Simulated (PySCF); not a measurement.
A side-by-side comparison of computed properties.

First species: C₃H₂BrOP.
Z-matrix (Å and degrees, PBE0-D3(BJ)/def2-SVP geometry), rows numbered from 1:
```
Br
C   1  1.8576
C   2  1.3576  1  129.28
P   3  1.7822  2  110.09  1  -179.83
C   4  1.7083  3   87.39  2    -0.04
O   2  1.3393  1  115.03  3  -179.94
H   3  1.0888  2  123.44  1     0.14
H   5  1.0900  4  130.74  3   179.90
```

Second species: Zr(C5H4SMe)Cl3, C6H7Cl3SZr (singlet state).
Cartesian coordinates in Å at the PBE0-D3(BJ)/def2-SVP level; atoms count from 1:
```
atom  x, y, z in Å
Zr1    0.1346    0.1491   -1.7004
C2    -0.3305   -0.5926    0.6191
S3    -1.9263   -0.1996    1.2164
C4    -1.6649    1.4420    1.9094
C5     0.8623    0.1798    0.6708
C6     1.8657   -0.5188   -0.0483
C7     1.3019   -1.7144   -0.5449
C8    -0.0560   -1.7620   -0.1436
H9    -2.6442    1.7591    2.2918
H10   -1.3376    2.1470    1.1315
H11   -0.9481    1.4139    2.7421
H12    0.9829    1.1456    1.1558
H13    2.8867   -0.1762   -0.2123
H14    1.8111   -2.4549   -1.1608
H15   -0.7739   -2.5441   -0.3849
Cl16   1.8089    0.1387   -3.3534
Cl17  -0.3108    2.4562   -1.3516
Cl18  -1.7180   -0.8519   -2.7588
```

Levels: B3LYP/def2-SVPD for HOMO energy, LUMO energy, HOMO–LUMO gap and static isotropic polarisability; TDDFT B3LYP/def2-SVPD for lowest singlet excitation; TDA B3LYP/def2-SVPD for lowest triplet excitation (Tamm–Dancoff). Geometries: PBE0-D3(BJ)/def2-SVP. Each species is one conformer at its optimised geometry, gas phase (atoms past krypton carry core potentials, spin–orbit coupling is left out). Electronic properties by PySCF.

Values for the first species:

* HOMO energy: -6.76 eV
* LUMO energy: -1.42 eV
* HOMO–LUMO gap: 5.34 eV
* Lowest singlet excitation: 5.03 eV
* Lowest triplet excitation (Tamm–Dancoff): 3.22 eV
* Static isotropic polarisability: 83.3 au

Estimate the same properties for the second species, and the change in each.

```tsv
property	first	second	second less first
HOMO energy	-6.76 eV	-6.60 eV	+0.16 eV
LUMO energy	-1.42 eV	-2.32 eV	-0.90 eV
HOMO–LUMO gap	5.34 eV	4.28 eV	-1.06 eV
lowest singlet excitation	5.03 eV	3.41 eV	-1.62 eV
lowest triplet excitation (Tamm–Dancoff)	3.22 eV	3.20 eV	-0.02 eV
static isotropic polarisability	83.3 au	168.5 au	+85.2 au
```

On the first: The 10 singlets span 5.03 to 6.65 eV, and their oscillator strengths add up to 0.57. S1 lies 0.31 eV below the HOMO–LUMO gap; its leading configuration is HOMO→LUMO, weight 0.88. The calculation is non-relativistic and has no spin–orbit coupling, an omission that weighs most on bromine.

On the second: The vertical singlet–triplet gap S1 − T1 is 0.21 eV (TDDFT singlet less Tamm–Dancoff triplet; S1: HOMO→LUMO, weight 0.99; T1: HOMO→LUMO, weight 0.95). In wavenumbers S1 is 27500 cm⁻¹ (1 eV = 8065.54 cm⁻¹). Atoms past krypton carry effective core potentials; spin–orbit coupling is left out.

Time and hardware: of two timed runs behind this (TDDFT B3LYP/def2-SVPD; inputs of 8 to 18 atoms), the shorter took 91 s of wall time and the longer 3.8 min, on one thread of Arm Neoverse V2. The hosts were shared with other jobs, which can slow a run.
